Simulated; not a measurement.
Compare A (`C[Se][AlH][OH]`) with its isomer B (`[OH][AlH][CH2][SeH]`).

Calculated with an electronic-structure code (gas phase, PBE0-D4/def2-TZVP geometries, no zero-point term in ΔE). CCSD(T)/CBS is the MP2 limit (def2-TZVPP, def2-QZVPP) plus CCSD(T) − MP2 in def2-TZVPP, frozen cores. Functionals use def2-TZVPP. B3LYP here is the variant with VWN-RPA as its local correlation; programs differ in this. For Se outer-core shells are correlated without core-valence functions, which leaves a few kJ/mol of doubt a bond. Scalar relativity is left out up to krypton. Each species was taken in one conformer, which may not be the lowest. Close contacts that the SMILES don't draw, and that count in the energies: Se···Al 2.72 Å in `[OH][AlH][CH2][SeH]`.

(1) Which isomer does CCSD(T)/CBS put lower? Give the gap. (Estimate.)

(2) Give E(B) − E(A) in kcal/mol with HF/def2-TZVPP, PBE-D4, B2PLYP, PBE0-D4, B3LYP-D4, B3LYP, r2SCAN-D4. (Best estimate.)

Largest T1 diagnostic: 0.011.

Results:

(1) The program gave: A, by 24.8 kcal/mol.

(2) The calculation gave: HF/def2-TZVPP 28.4, PBE-D4 23.6, B2PLYP 25.3, PBE0-D4 24.5, B3LYP-D4 24.9, B3LYP 25.4, r2SCAN-D4 24.1. None reverses the order clearly.

From PBE to PBE0 (25 % exact exchange), in def2-TZVPP and without D4, E(B) − E(A) moves by +0.9 kcal/mol. In def2-TZVPP, CCSD(T) changes the Hartree–Fock value by −4.2 kcal/mol (the triples alone add −0.5 kcal/mol) and MP2 changes it by −3.4 kcal/mol.

Wall-clock times of runs on species here (9 atoms): PBE-D4/def2-TZVPP single point (2 runs), 1.8 to 2.2 s each; B3LYP-D4/def2-TZVPP single point (2 runs), 3.3 to 4.1 s each; PBE0-D4/def2-TZVP relaxation (2 runs), 17 to 23 s each; PBE0-D4/def2-TZVP vibrational analysis, 2 min. They ran on 4 threads of Arm Neoverse V1 or Arm Neoverse V2 (where recorded). Some hosts were shared, and the program was a development build.
